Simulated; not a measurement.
Two structures of C₅H₁₅OSi, doublet, reached by relaxing down either side of one saddle point (PBE0-D4/def2-TZVP). Energies are electronic, without zero-point energy. Basis: def2-TZVPP and def2-QZVPP; cores frozen in the correlated methods; orbitals are unrestricted. Extrapolation: Hartree–Fock as exp(−7.88 √X), correlation as X^−2.97. First:

| atom | x (Å) | y (Å) | z (Å) |
| --- | --- | --- | --- |
| H1 | 1.6092 | -0.7518 | 0.4704 |
| C2 | 0.8031 | -1.3459 | 0.0314 |
| Si3 | -0.8546 | -0.4986 | 0.2646 |
| C4 | -0.8674 | 1.1429 | -0.6436 |
| C5 | -1.1462 | -0.1991 | 2.0921 |
| C6 | -2.2142 | -1.5970 | -0.4198 |
| O7 | 2.4222 | 1.6999 | 0.3191 |
| C8 | 2.8992 | 1.6756 | -0.9501 |
| H9 | 1.0276 | -1.4951 | -1.0288 |
| H10 | 0.8110 | -2.3277 | 0.5130 |
| H11 | -0.1138 | 1.8203 | -0.2329 |
| H12 | -0.6616 | 1.0087 | -1.7095 |
| H13 | -1.8415 | 1.6317 | -0.5535 |
| H14 | -0.3637 | 0.4407 | 2.5090 |
| H15 | -2.1078 | 0.2920 | 2.2649 |
| H16 | -1.1455 | -1.1378 | 2.6529 |
| H17 | -3.1965 | -1.1328 | -0.2965 |
| H18 | -2.2362 | -2.5634 | 0.0915 |
| H19 | -2.0685 | -1.7885 | -1.4866 |
| H20 | 2.2041 | 2.1080 | -1.6840 |
| H21 | 3.2514 | 0.6830 | -1.2650 |
| H22 | 3.7897 | 2.3350 | -0.9386 |

Second:

```csv
atom,x (Å),y (Å),z (Å)
H1,1.8747,0.1954,0.3913
C2,0.6196,-1.4399,-0.3585
Si3,-0.9290,-0.5235,0.1118
C4,-1.0470,1.0423,-0.9070
C5,-0.8687,-0.1187,1.9376
C6,-2.4075,-1.6262,-0.2471
O7,2.2849,1.0449,0.6040
C8,2.9321,1.5217,-0.5506
H9,1.0436,-1.4117,-1.3601
H10,1.1040,-2.1578,0.3000
H11,-0.2263,1.7214,-0.6640
H12,-1.0104,0.8261,-1.9781
H13,-1.9862,1.5645,-0.7049
H14,-0.0274,0.5417,2.1620
H15,-1.7869,0.3858,2.2509
H16,-0.7637,-1.0240,2.5416
H17,-3.3356,-1.1144,0.0244
H18,-2.3561,-2.5563,0.3240
H19,-2.4623,-1.8842,-1.3076
H20,2.2375,1.6713,-1.3873
H21,3.7374,0.8544,-0.8822
H22,3.3732,2.4874,-0.3000
```

Task: Which bonds change from the first to the second?

Result: C₄H₁₂Si (C[Si](C)(C)C) + CH₃O ([CH3][O]) → C₄H₁₁Si ([CH2][Si]([CH3])([CH3])[CH3]) + CH₄O ([CH3][OH]); bonds formed: H1–O7; bonds broken: H1–C2.

Task: Give the saddle point's structure and its height above each. (Judge from chemistry; the value comes from the calculation.)

Result: Computed: 0.471 eV above the first and 0.768 eV above the second (CCSD(T) at an estimated basis limit (MP2 extrapolated from triple and quadruple zeta, plus CCSD(T) − MP2 in triple zeta)).
```xyz
22
angstrom
H 1.5587 -0.1246 0.2109
C 0.8266 -1.0603 -0.1940
Si -0.8849 -0.3996 0.1785
C -1.1331 1.1821 -0.7923
C -1.0024 -0.0581 2.0137
C -2.1687 -1.6726 -0.3295
O 2.3274 0.8326 0.4979
C 2.9057 1.2876 -0.6787
H 1.0888 -1.1847 -1.2465
H 1.1681 -1.9172 0.3892
H -0.3863 1.9271 -0.5044
H -1.0442 1.0087 -1.8685
H -2.1228 1.6078 -0.6044
H -0.2317 0.6549 2.3178
H -1.9771 0.3617 2.2768
H -0.8639 -0.9724 2.5969
H -3.1769 -1.3035 -0.1200
H -2.0350 -2.6099 0.2165
H -2.1080 -1.8936 -1.3981
H 2.1693 1.6429 -1.4119
H 3.5609 0.5443 -1.1511
H 3.5293 2.1469 -0.3987
```

No T1 diagnostic of these runs exceeds 0.016. ⟨S²⟩ of the unrestricted Hartree–Fock references: 0.76 to 0.79 (a pure state has 0.75).

Radical steps of this kind take place in plasma deposition and etching.

Labels in which every atom is bracketed show which atoms are joined, not bond orders.

For scale, one of the runs: CCSD(T)/def2-TZVPP, 438 basis functions, launched by `dft run in.yaml --threads 4 --pin off --events-out ev --progress --plain --max-ram 46080MiB --backend cuda --devices 0, --max-vram 37GiB`. Time: 2.4 min of wall clock on 4 CPU threads of an AMD EPYC 7R13 and a share of one NVIDIA H100; the host was shared. Peak host memory: 2.1 GiB.
